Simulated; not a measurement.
Consider the ligand exchange at a Ge–C bond: `F[CH](F)[GeH3]` + `O=C[SeH]` → `O=C[Se][GeH3]` + difluoromethane.

Computed with an electronic-structure code on PBE0-D4/def2-TZVP structures; ΔE is electronic, products minus reactants. CCSD(T)/CBS adds triple-zeta CCSD(T) − MP2 to the extrapolated MP2 energy (def2 sets, frozen cores). This one scheme is used for every species. Functionals use def2-TZVPP. For Ge, Se outer-core shells are correlated without core-valence functions, which leaves a few kJ/mol of doubt a bond. Scalar relativity is left out up to krypton. One conformer a species, not always the lowest.

CCSD(T)/CBS gives -109.0 kJ/mol.

Question: Another level gave -103.4 kJ/mol. Which?
A. PBE/def2-TZVPP
B. r2SCAN/def2-TZVPP
C. PBE0-D4/def2-TZVPP
D. MP2/def2-TZVPP

Answer: B. r2SCAN -103.4, PBE0-D4 -108.2, MP2/def2-TZVPP -116.0, PBE -98.3 kJ/mol.

Largest T1 diagnostic among the species: 0.015.

The D4 term adds −4.6 kJ/mol with B3LYP and −2.4 kJ/mol with PBE0; it sums over pairs of atoms, weighted by their polarisabilities, and B3LYP, whose exchange is more repulsive, gets the larger term. From PBE to PBE0 (25 % exact exchange), in def2-TZVPP and without D4, ΔE moves by −7.5 kJ/mol.

B3LYP here is the variant with VWN-RPA as its local correlation; programs differ in this.

CCSD(T)/CBS has its own doubt, a few kJ/mol and more with outer-core shells, so smaller differences from it don't rank the levels.

Wall-clock times of runs on species here (5 to 8 atoms): PBE0-D4/def2-TZVPP single point (4 runs), 0.45 to 3.8 s each; CCSD(T)/def2-TZVPP single point (4 runs), 2.5 s to 2.7 min each. They ran on 2 to 4 threads of various Arm Neoverse processors (where recorded). Some hosts were shared with other jobs. The program was a development build.
